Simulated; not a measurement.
Polarisability of the francium ion Fr7+, [Hg], at imaginary frequency. Method: scalar-relativistic Kohn-Sham, LB94 model potential, spin-polarised, spherical densities, finite nucleus; Fermi nuclear charge, rms radius 5.6951 fm; computed with a radial shooting solver on a logarithmic mesh with Libxc functionals. Response by self-consistent Sternheimer equations with the Hartree and adiabatic LDA kernel, the relativistic mass of each level held fixed and spin-orbit coupling left out.

| w (hartree) | alpha1(iw) (bohr^3) | alpha2(iw) (bohr^5) |
|---|---|---|
| 0.00266 | 3.624 | 5.235 |
| 0.0143 | 3.623 | 5.234 |
| 0.0360 | 3.620 | 5.233 |
| 0.0697 | 3.610 | 5.228 |
| 0.118 | 3.585 | 5.215 |
| 0.186 | 3.530 | 5.187 |
| 0.280 | 3.421 | 5.128 |
| 0.413 | 3.222 | 5.010 |
| 0.605 | 2.898 | 4.781 |
| 0.892 | 2.443 | 4.356 |
| 1.35 | 1.905 | 3.641 |
| 2.12 | 1.349 | 2.640 |
| 3.59 | 0.8040 | 1.559 |
| 6.94 | 0.3437 | 0.6639 |
| 17.5 | 0.08816 | 0.1455 |

Static values: alpha1 = 3.624 bohr^3 (0.5370 angstrom^3; uncoupled 6.472), alpha2 = 5.235 bohr^5, alpha3 = 19.34 bohr^7. C6 = 15.28, C8 = 131.0, triple-dipole C9 = 37.02 atomic units. One-pole (London) frequency 4 C6 / (3 alpha1^2) = 1.552 hartree, against 4.156 for minus the highest occupied eigenvalue.

Run time: the run behind this needed 3.2 s on one thread (processor not recorded).
